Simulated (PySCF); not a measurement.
Here is a job for PySCF.
```python
from pyscf import gto, scf

mol = gto.Mole()
mol.atom = '''
    I     2.252067   -0.944210   -0.111617
    Ge   -0.011190    0.009781    0.775072
    I    -1.938996   -1.479441   -0.165371
    I    -0.306315    2.417746   -0.190980
'''
mol.basis = 'def2-svp'
mol.ecp = {'I': 'def2-svp'}
mol.charge = 0
mol.spin = 1
mol.verbose = 4
mol.build()

mf = scf.UHF(mol)
mf = mf.density_fit(auxbasis='def2-universal-jkfit')
mf.kernel()
```

Q: What total energy does PySCF with DF-HF/def2-SVP give?

A: -2965.164397 Ha

Q: What is the computed nuclear repulsion energy (DF-HF/def2-SVP)?

A: 721.1833 Eh

Q: Estimate the <S^2> that DF-HF/def2-SVP returns for this input.

A: 0.780

These values belong to the state on which the SCF converged, which isn't shown to be the lowest.
